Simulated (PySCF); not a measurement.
Fast rotation and ring inversion assumed for equivalent nuclei, isolated molecule, non-relativistic Hamiltonian, a single conformation. Shieldings: GIAO PBE0/pcSseg-1; coordinates at the PBE0-D3(BJ)/def2-SVP level; PySCF.

δ = σ(ref) − σ, references computed at the same level: ¹H and ¹³C vs TMS. Carbons bonded to boron are broad in practice. Shifts are as computed. Against solution values, carbons near 30 ppm lie about +2 ppm off and those near 130 ppm about +5 ppm. Of 1313 compounds with measured shifts, 239 miss one by over three times the rms of a fit or turn the order of signals round; such compounds aren't used in these exercises.

(1) Order these molecules by the shift of their most shielded carbon, lowest δ first.
A. B[C@@H]1C=CCCC1
B. C#CC1C[SiH2]C1
C. C#C[C@H]1CC[SiH2]1
D. C[SiH]1C=CC=C1

(2) Order these molecules by the shift of their most deshielded carbon, lowest δ first.
A. C=CCBC(=C)C
B. B[C@@H]1C=CCCC1
C. C#C[C@H]1CC[SiH2]1

(3) How many ¹³C and ¹H signals does each give (equivalence by symmetry and fast rotation, but not about amide C–N or C=N bonds)? `C=CCBC(=C)C`, `B[C@@H]1C=CCCC1`, `CC1=CC=C[SiH2]1`, `C#CC1C[SiH2]C1`, `C[SiH]1C=CC=C1`, `C#C[C@H]1CC[SiH2]1`

Answers

(1) D (-6.6 ppm, methyl carbon bonded to Si), C (7.7 ppm, sp3 CH2 bonded to Si), B (20.1 ppm, sp3 CH2 bonded to Si), A (25.7 ppm, sp3 CH2 in a ring).

(2) C (87.6 ppm, alkyne carbon), B (139.0 ppm, alkene CH), A (157.3 ppm, fully substituted alkene carbon).

(3) C=CCBC(=C)C: 6 C, 8 H; B[C@@H]1C=CCCC1: 6 C, 10 H; CC1=CC=C[SiH2]1: 5 C, 5 H; C#CC1C[SiH2]C1: 4 C, 6 H; C[SiH]1C=CC=C1: 3 C, 4 H; C#C[C@H]1CC[SiH2]1: 5 C, 8 H.

Run times: 6 timed runs behind this (PBE0/pcSseg-1 NMR shielding; inputs of 14 to 18 atoms) took 11 to 39 s of wall time each (median 21 s), on one thread of various Arm Neoverse processors. The hosts were shared with other jobs, which can slow a run.
